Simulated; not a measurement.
Species: C6H7N (charge 0, singlet). SMILES: Cc1cccnc1
Coordinates optimised at B3LYP-D3(BJ)/def2-TZVP:
```xyz
14

C     -2.3183     0.5908     0.0595
C     -0.8602     0.2316     0.0234
C      0.1377     1.1989     0.1252
C      1.4685     0.8144     0.0863
C      1.7676    -0.5362    -0.0543
N      0.8327    -1.4784    -0.1535
C     -0.4416    -1.0912    -0.1142
H     -2.5777     1.2718    -0.7543
H     -2.5793     1.0892     0.9959
H     -2.9442    -0.2967    -0.0336
H     -0.1282     2.2441     0.2340
H      2.2633     1.5446     0.1632
H      2.7983    -0.8727    -0.0885
H     -1.1827    -1.8810    -0.1973
```
Charge 0, spin multiplicity 1.

Property: vertical triplet-singlet gap, E(triplet) - E(singlet), in eV. Conventions: non-relativistic; each state is the SCF solution reached for its charge and spin; spin-orbit terms left out; 6-31G* and kin with 6d, 5d where marked; 6-311+G** with 5d; no dispersion term unless named; UHF or UKS for open shells. First-principles rows: single points at B3LYP-D3(BJ) geometries. A UHF reference is markedly spin-contaminated in at least one set, which strains HF and MP2. The Hartree-Fock reference of Cc1cccnc1 is unstable towards a lower, spin-broken solution. Levels can end on unlike triplets.

| level | program | vertical triplet-singlet gap, E(triplet) - E(singlet) (eV) |
|---|---|---|
| HF/6-31G* | unnamed code | 3.39 |
| HF/6-311+G** | unnamed code | 3.33 |
| PBE/6-311+G** | unnamed code | 4.05 |
| B3LYP/STO-3G | unnamed code | 4.41 |
| B3LYP/3-21G | unnamed code | 4.24 |
| B3LYP/6-31G* | unnamed code | 4.34 |
| PBE/def2-TZVPD | unnamed code | 4.03 |
| wB97X-V/def2-TZVPD | unnamed code | 4.38 |

No value to compare with is used here. The 6 habitual levels span 3.33 (HF/6-311+G**) to 4.41 eV (B3LYP/STO-3G); PBE/def2-TZVPD gives 4.03.

The levels are drawn from those run, B3LYP/6-31G* more often than the rest, none by its result; left out are runs that failed, that the program found above a lower state of the same kind, or whose <S^2> lies over 0.5 above the pure value.
